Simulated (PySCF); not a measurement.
**Working out the ionisation energy of Rn²⁺**

Rn²⁺ [Xe] 4f14 5d10 6s2 6p4 (3P) → Rn³⁺ [Xe] 4f14 5d10 6s2 6p3 (4S). Calculation: PySCF 2.14, in aug-cc-pwCVTZ-PP with ECP60MDF (8s7p6d4f1g, 96 functions); a scalar-relativistic core potential. Frozen: nothing. Energies in hartree (1 hartree = 27.21139 eV):

```json
{"part": "UHF", "Rn²⁺ (lower)": "-286.456020", "Rn³⁺ (upper)": "-285.444010"}
{"part": "MP2 opposite-spin", "Rn²⁺ (lower)": "-0.538356", "Rn³⁺ (upper)": "-0.512156"}
{"part": "MP2 same-spin", "Rn²⁺ (lower)": "-0.288370", "Rn³⁺ (upper)": "-0.279713"}
```

Q: What does Hartree-Fock give?

A: (-285.444010) − (-286.456020) = 1.012010 hartree = 27.538 eV.

Q: What do MP2 and SCS-MP2 (6/5 opposite-spin, 1/3 same-spin) give?

A: The opposite-spin parts differ by 0.713 eV and the same-spin parts by 0.236 eV. MP2: 27.538 + (0.713) + (0.236) = 28.487 eV. SCS-MP2: 27.538 + 1.2 × (0.713) + (0.236)/3 = 28.472 eV.

Reference: 29.4 ± 1 eV (semi-empirical (NIST evaluation); NIST Atomic Spectra Database, ionization energies), between the lowest levels; spin-orbit coupling is absent from the calculation.

What remains against the reference includes basis incompleteness and correlation beyond second order.
